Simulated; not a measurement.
Values are calculated unless marked as measured or tabulated.
Br4+, 31 electrons, occupied as [Ar] 3d10 4p1 5s2 (not the ground configuration).

Code: a radial shooting solver on a logarithmic mesh with Libxc functionals. Model: Dirac Kohn-Sham, PBE, spin-unpolarised, spherical densities, finite nucleus; open shells fill j = l - 1/2 first; Fermi nuclear charge, rms radius 4.1629 fm.

Energy parts (hartree):
part                       energy
total                 -2599.25528
kinetic                2665.52180
electron-nucleus      -6200.82629
Hartree                1026.16374
exchange-correlation    -90.11454

Orbitals (lengths in bohr, moments of r in powers of bohr; <r^-3> diverges for s and p1/2; r(90%) holds 90 % of the orbital's charge):
[
 {"orbital": "1s1/2", "occ.": "2", "eigenvalue (hartree)": "-491.9305", "<r^4>": "0.00001560", "<1/r>": "35.66", "r(90%)": "0.0764", "<r^-3>": "-", "small-component weight": "1.61e-02"},
 {"orbital": "2s1/2", "occ.": "2", "eigenvalue (hartree)": "-66.27537", "<r^4>": "0.003097", "<1/r>": "7.957", "r(90%)": "0.293", "<r^-3>": "-", "small-component weight": "3.18e-03"},
 {"orbital": "2p1/2", "occ.": "2", "eigenvalue (hartree)": "-59.94890", "<r^4>": "0.002131", "<1/r>": "7.924", "r(90%)": "0.266", "<r^-3>": "-", "small-component weight": "3.18e-03"},
 {"orbital": "2p3/2", "occ.": "4", "eigenvalue (hartree)": "-58.20206", "<r^4>": "0.002305", "<1/r>": "7.664", "r(90%)": "0.272", "<r^-3>": "1299", "small-component weight": "3.10e-03"},
 {"orbital": "3s1/2", "occ.": "2", "eigenvalue (hartree)": "-11.32053", "<r^4>": "0.1915", "<1/r>": "2.611", "r(90%)": "0.819", "<r^-3>": "-", "small-component weight": "7.69e-04"},
 {"orbital": "3p1/2", "occ.": "2", "eigenvalue (hartree)": "-9.11663", "<r^4>": "0.2183", "<1/r>": "2.495", "r(90%)": "0.847", "<r^-3>": "-", "small-component weight": "7.19e-04"},
 {"orbital": "3p3/2", "occ.": "4", "eigenvalue (hartree)": "-8.86394", "<r^4>": "0.2343", "<1/r>": "2.433", "r(90%)": "0.862", "<r^-3>": "189.7", "small-component weight": "6.99e-04"},
 {"orbital": "3d3/2", "occ.": "4", "eigenvalue (hartree)": "-5.03511", "<r^4>": "0.3502", "<1/r>": "2.184", "r(90%)": "0.947", "<r^-3>": "24.27", "small-component weight": "5.83e-04"},
 {"orbital": "3d5/2", "occ.": "6", "eigenvalue (hartree)": "-4.99442", "<r^4>": "0.3587", "<1/r>": "2.168", "r(90%)": "0.953", "<r^-3>": "23.49", "small-component weight": "5.78e-04"},
 {"orbital": "4s1/2", "occ.": "0", "eigenvalue (hartree)": "-2.84322", "<r^4>": "8.225", "<1/r>": "0.9331", "r(90%)": "2.09", "<r^-3>": "-", "small-component weight": "1.64e-04"},
 {"orbital": "4p1/2", "occ.": "1", "eigenvalue (hartree)": "-2.27514", "<r^4>": "12.53", "<1/r>": "0.8386", "r(90%)": "2.33", "<r^-3>": "-", "small-component weight": "1.38e-04"},
 {"orbital": "4p3/2", "occ.": "0", "eigenvalue (hartree)": "-2.23977", "<r^4>": "13.22", "<1/r>": "0.8249", "r(90%)": "2.37", "<r^-3>": "26.77", "small-component weight": "1.35e-04"},
 {"orbital": "4d3/2", "occ.": "0", "eigenvalue (hartree)": "-1.41087", "<r^4>": "36.99", "<1/r>": "0.6357", "r(90%)": "3.08", "<r^-3>": "2.561", "small-component weight": "8.89e-05"},
 {"orbital": "4d5/2", "occ.": "0", "eigenvalue (hartree)": "-1.40660", "<r^4>": "37.45", "<1/r>": "0.6334", "r(90%)": "3.08", "<r^-3>": "2.493", "small-component weight": "8.85e-05"},
 {"orbital": "5s1/2", "occ.": "2", "eigenvalue (hartree)": "-1.20301", "<r^4>": "136.6", "<1/r>": "0.4485", "r(90%)": "4.19", "<r^-3>": "-", "small-component weight": "5.80e-05"}
]

The highest occupied level is 5s1/2 at -32.735 eV. The configuration is held as typed, so some empty levels lie below it. The electron density at the nucleus is 4.433e+04 e/bohr^3. Summed over all electrons, <r^2> = 30.17 bohr^2, which gives a Langevin (diamagnetic) susceptibility term of -23.9 x 10^-6 cm^3/mol. The density falls to 0.001 e/bohr^3 at r = 4.40 bohr.

Cost: the run behind this needed 0.2 s of wall time on one thread (processor not recorded).
